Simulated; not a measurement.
The first iterations of a band of F₄H₄OW (10 atoms, charge 0, multiplicity 1).

Method: RKS B3LYP-D4/def2-SVP.

| Quantity | Value |
| --- | --- |
| movable images | 5 |
| climbing image | yes |
| spring | 5.0 eV/Å² |
| optimiser | quadratic models (default) |
| start path | through a guess of the saddle point |
| force threshold | 0.05 eV/Å |
| iteration limit | 60 |
| end points | relaxed |

Image 0:

```xyz
10
Properties=species:S:1:pos:R:3
W -0.152 -0.021 0.090
H -0.368 0.135 1.754
H 1.023 -0.843 0.992
F -0.607 1.757 -0.329
F -1.992 -0.322 0.306
F -0.246 -1.722 -0.671
F 1.296 0.254 -1.130
O 1.391 1.438 1.081
H 1.930 1.733 0.324
H 2.001 0.967 1.670
```

Image 6:

```xyz
10
Properties=species:S:1:pos:R:3
W 0.074 0.369 -0.420
H 0.763 -0.787 2.882
H 1.648 -0.118 -0.020
F -0.519 1.645 -1.652
F -1.460 0.563 0.633
F -0.189 -1.409 0.100
F 0.650 -0.425 -2.012
O 0.812 1.793 0.556
H 1.707 1.805 0.923
H 0.790 -0.058 3.097
```

| iteration | highest image above the first end (eV) | largest band force component (eV/Å) |
| --- | --- | --- |
| 1 | 8.612 | 41.651 |
| 2 | 4.496 | 7.210 |
| 3 | 2.379 | 3.777 |
| 4 | 1.664 | 2.167 |
| 5 | 1.382 | 1.425 |
| 6 | 1.164 | 0.510 |
| 7 | 1.424 | 0.689 |
| 8 | 1.576 | 1.014 |
| 9 | 1.553 | 1.306 |

Task: Does the band converge within its limit, and where does its top end?

Result: The run converged. It ended after 28 iterations with the highest image 1.265 eV above the first end. The profile has 2 maxima (images 1, 3) with wells between them (image 2): this band takes more than one step, which may be the mechanism or a detour left from its start path. Neighbouring images differ by up to 1.2 eV, so the band resolves the path poorly. A vibrational analysis at the climbing image gives one clearly imaginary mode, 1196i cm⁻¹: a first-order saddle point. The orbitals stay closed-shell, which can raise the energy where a bond breaks towards radicals; this wasn't checked here.

Time of the run: 6 min on 4 threads of Arm Neoverse V1, on a shared host, peak memory 0.32 GiB.
